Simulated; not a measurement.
**One arrangement of a pair**

The pair of C3H9N (SMILES CN(C)C, atoms 1–13) and C3H9Al (SMILES C[Al](C)C, atoms 14–26), both closed shells, in one local arrangement (a lower one may exist), relaxed at PBE0-D4/def2-TZVP:

```
26
angstrom
C -0.4064 -1.4719 -1.9104
N 0.2497 -0.2363 -2.2652
C 0.8711 0.3816 -1.1326
C -0.6456 0.6702 -2.9434
H -0.8090 -1.9475 -2.8071
H 0.3095 -2.1566 -1.4512
H -1.2399 -1.3224 -1.1994
H 1.5647 -0.3099 -0.6505
H 0.1126 0.7251 -0.3840
H 1.4243 1.2754 -1.4279
H -1.0462 0.1935 -3.8404
H -0.1050 1.5689 -3.2483
H -1.4976 0.9801 -2.3105
C 1.5195 1.4517 2.2089
Al 0.1072 0.1424 1.8337
C -1.7720 0.7092 1.7848
C 0.5385 -1.7722 1.8413
H 1.2715 2.4549 1.8503
H 2.4829 1.1663 1.7755
H 1.6788 1.5347 3.2909
H -1.8991 1.7214 1.3902
H -2.1867 0.7140 2.8006
H -2.3988 0.0348 1.1940
H 0.5116 -2.1509 2.8705
H 1.5413 -1.9865 1.4600
H -0.1771 -2.3700 1.2701
```

Computed with an electronic-structure code (basis: def2-TZVPPD, with def2-QZVPPD for the basis limit); correlated methods freeze the cores. B3LYP uses VWN-RPA correlation. Extrapolation: Hartree–Fock as exp(−7.88 √X), correlation as X^−2.97. Interaction energies count from these two fragments, frozen as in the pair, with the counterpoise correction; negative means bound.

Question: What is the interaction energy by CCSD(T) at an estimated basis limit (MP2 extrapolated from triple and quadruple zeta, plus CCSD(T) − MP2 in triple zeta)? (Judge from chemistry; the value comes from the calculation.)

Answer: The calculation gives: -17.1 kJ/mol. Hartree–Fock alone gives 8.8 kJ/mol at the basis limit, so without correlation the pair would not bind at this distance. It counts from the two fragments frozen as in the pair.

The same quantity by other methods in triple zeta, and each one's difference from that estimate:
| method | E_int (kJ/mol) | difference |
| --- | --- | --- |
| PBE-D4 | -20.9 | -3.8 |
| revPBE-D4 | -20.3 | -3.1 |
| BLYP-D4 | -16.9 | 0.2 |
| r2SCAN-D4 | -21.4 | -4.2 |
| B97M-V | -17.8 | -0.7 |
| PBE0-D4 | -20.0 | -2.8 |
| B3LYP-D4 | -17.4 | -0.3 |
| HSE06-D4 | -19.5 | -2.4 |
| wB97X-V | -17.9 | -0.7 |
| wB97M-V | -19.3 | -2.2 |
| B2PLYP | -4.4 | 12.7 |
| HF | 8.9 | 26.1 |
| MP2 | -15.1 | 2.0 |
| CCSD | -11.4 | 5.7 |
| CCSD(T) | -15.4 | 1.7 |
Differences are method less estimate.

Question: Which atoms make the shortest contact between the fragments?

Answer: H9 and Al15, 2.29 Å apart.

Energy to bend the free fragments (PBE0-D4 minima) into their shapes in the pair, CCSD(T)/def2-TZVPPD: C3H9N 1.4 kJ/mol; C3H9Al 0.9 kJ/mol. This must be added to the interaction energy to get the binding energy from relaxed fragments.

Basis-set superposition shift (counterpoise-corrected less uncorrected): CCSD(T) 4.8; MP2 4.8; HF 0.6; PBE0-D4 0.7; wB97M-V 0.7 kJ/mol.

The T1 diagnostic stays at or below 0.010.

For scale, one of the runs: CCSD(T)/def2-TZVPPD, 613 basis functions, launched by `dft run in.yaml --threads 11 --pin off --events-out ev --progress --plain --max-ram 174080MiB --backend cuda --devices 0, --max-vram 75GiB`. The run took 44 s on 11 CPU threads of an AMD EPYC 7R13 and one NVIDIA H100 (shared host), with 1.6 GiB of host memory at its peak.
